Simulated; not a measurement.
Species: Pu XXXII. Configuration: [Kr] 4d10 4f14 5s2 5p1 (the NIST ground configuration). All-electron calculation, scalar-relativistic Kohn-Sham, LB94 model potential, spin-polarised, spherical densities, finite nucleus; open shells are filled with parallel spins first (spin-orbit coupling, left out, can overturn this in heavy ions); Fermi nuclear charge, rms radius 5.8948 fm. Program: a radial shooting solver on a logarithmic mesh with Libxc functionals.

Normalised radial functions P(r) = r R(r), r in bohr:

r           5s up  5p down    5p up
0.001179   0.1972   0.0091   0.0090
0.001535   0.2289   0.0138   0.0137
0.001983   0.2608   0.0206   0.0206
0.002582   0.2925   0.0312   0.0311
0.003362   0.3193   0.0469   0.0467
0.004378   0.3351   0.0699   0.0697
0.005701   0.3316   0.1031   0.1028
0.007423   0.2982   0.1495   0.1491
0.009666   0.2238   0.2115   0.2109
0.01259    0.0998   0.2891   0.2883
0.01639   -0.0721   0.3761   0.3751
0.02117   -0.2639   0.4532   0.4520
0.02757   -0.4367   0.4929   0.4915
0.0359    -0.5012   0.4438   0.4426
0.04674   -0.3679   0.2571   0.2564
0.06086   -0.0082  -0.0754  -0.0752
0.07925    0.4525  -0.4604  -0.4592
0.1032     0.7076  -0.6768  -0.6750
0.1344     0.4374  -0.4723  -0.4710
0.175     -0.3218   0.1776   0.1772
0.226     -0.9478   0.8288   0.8266
0.2943    -0.7392   0.8622   0.8597
0.3832     0.3662   0.0011   0.0004
0.499      1.4302  -1.1282  -1.1261
0.6498     1.5323  -1.5462  -1.5450
0.8461     0.8571  -1.0526  -1.0556
1.102      0.2497  -0.3787  -0.3811
1.435      0.0336  -0.0654  -0.0659
1.868      0.0017  -0.0045  -0.0046

5s up: eigenvalue -1150.2 eV, 4 radial nodes at r = 0.0148, 0.0612, 0.158, 0.355 bohr, <r> = 0.589 bohr, 90 % of the charge inside 0.821 bohr. 5p down (empty): eigenvalue -1014.8 eV, 3 radial nodes at r = 0.0577, 0.164, 0.383 bohr, <r> = 0.637 bohr, 90 % of the charge inside 0.891 bohr. 5p up: eigenvalue -1014.5 eV, 3 radial nodes at r = 0.0577, 0.164, 0.383 bohr, <r> = 0.638 bohr, 90 % of the charge inside 0.892 bohr.

Time and hardware: the run behind this took 0.54 s of wall time on one thread (processor not recorded).
